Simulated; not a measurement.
Reactions of CH$_{7}$ClGeSi (`[SiH3][CH2][GeH2][Cl]`).

Isolated molecules relaxed with PBE0-D4/def2-TZVP; ΔE leaves out vibrations. CBS: MP2 limit from def2 TZ/QZ plus the TZ coupled-cluster correction, frozen cores. This one scheme is used for every species. DFT in def2-TZVPP. def2 core potentials past Kr. For Ga, Ge, In, Sb outer-core shells are correlated without core-valence functions, which leaves a few kJ/mol of doubt a bond. Scalar relativity is left out up to krypton. Each species was taken in one conformer, which may not be the lowest.

```json
{"reaction": "`[SiH3][CH2][GeH2][Cl]` + `C=C=C(O)F` → `C=C=C(O)[SiH3]` + `F[CH2][GeH2][Cl]`", "B2PLYP (kJ/mol)": "37", "CCSD(T)/CBS(def2) (kJ/mol)": "42"}
{"reaction": "`[SiH3][CH2][GeH2][Cl]` + `[F][Ga]([SiH3])[Cl]` → `[F][GeH2][CH2][SiH3]` + `[SiH3][Ga]([Cl])[Cl]`", "B2PLYP (kJ/mol)": "-15", "CCSD(T)/CBS(def2) (kJ/mol)": "-15"}
{"reaction": "`[SiH3][CH2][GeH2][Cl]` + `B[CH](F)[GeH3]` → `F[CH]([SiH3])[GeH3]` + `B[CH2][GeH2][Cl]`", "B2PLYP (kJ/mol)": "19", "CCSD(T)/CBS(def2) (kJ/mol)": "20"}
{"reaction": "`[SiH3][CH2][GeH2][Cl]` + `N[SiH](N)Cl` → `N[SiH](Cl)N[SiH3]` + `[CH3][GeH2][Cl]`", "B2PLYP (kJ/mol)": "-55", "CCSD(T)/CBS(def2) (kJ/mol)": "-51"}
{"reaction": "`[SiH3][CH2][GeH2][Cl]` + `N[SiH2]O[SiH3]` → `[SiH3]N[SiH2]O[SiH3]` + `[CH3][GeH2][Cl]`", "B2PLYP (kJ/mol)": "-56", "CCSD(T)/CBS(def2) (kJ/mol)": "-54"}
{"reaction": "`[SiH3][CH2][GeH2][Cl]` + `Cl[SiH]1CO1` → `[Cl][GeH2][Cl]` + `[SiH3]C[SiH]1CO1`", "B2PLYP (kJ/mol)": "14", "CCSD(T)/CBS(def2) (kJ/mol)": "20"}
{"reaction": "`[SiH3][CH2][GeH2][Cl]` + `C[O][In]([NH2])[SH]` → `[NH2][In]([SH])[O][SiH3]` + `C[CH2][GeH2][Cl]`", "B2PLYP (kJ/mol)": "-160", "CCSD(T)/CBS(def2) (kJ/mol)": "-161"}
{"reaction": "`[SiH3][CH2][GeH2][Cl]` + `N[SiH](O)F` → `O[SiH](F)N[SiH3]` + `[CH3][GeH2][Cl]`", "B2PLYP (kJ/mol)": "-55", "CCSD(T)/CBS(def2) (kJ/mol)": "-50"}
{"reaction": "`[SiH3][CH2][GeH2][Cl]` + `BF` → `FBC[SiH3]` + `[Cl][GeH3]`", "B2PLYP (kJ/mol)": "-28", "CCSD(T)/CBS(def2) (kJ/mol)": "-21"}
{"reaction": "`[SiH3][CH2][GeH2][Cl]` + `[OH][SbH2]` → `[SiH3][O][SbH2]` + `[CH3][GeH2][Cl]`", "B2PLYP (kJ/mol)": "-104", "CCSD(T)/CBS(def2) (kJ/mol)": "-96"}
```

Largest T1 diagnostic: 0.015, for `C[O][In]([NH2])[SH]`.

Wall-clock times of runs on species here (4 to 14 atoms): PBE0-D4/def2-TZVPP single point (28 runs), 0.3 to 15 s each on 2 to 4 threads, plus one NVIDIA H100 GPU for one of the runs; PBE0-D4/def2-TZVP relaxation (28 runs), 1.9 s to 4 min each on 2 to 4 threads, plus one NVIDIA H100 GPU for 3 of the runs; CCSD(T)/def2-TZVPP single point (28 runs), 0.8 s to 6.9 min each on 2 to 4 threads, plus one NVIDIA H100 GPU for 4 of the runs; PBE0-D4/def2-TZVP vibrational analysis (17 runs), 2.1 s to 11 min each on 2 to 4 threads, plus one NVIDIA H100 GPU for one of the runs. They ran on various AMD EPYC, Arm Neoverse and Intel Xeon processors (where recorded). Some hosts and some GPUs were shared with other jobs. The program was a development build.
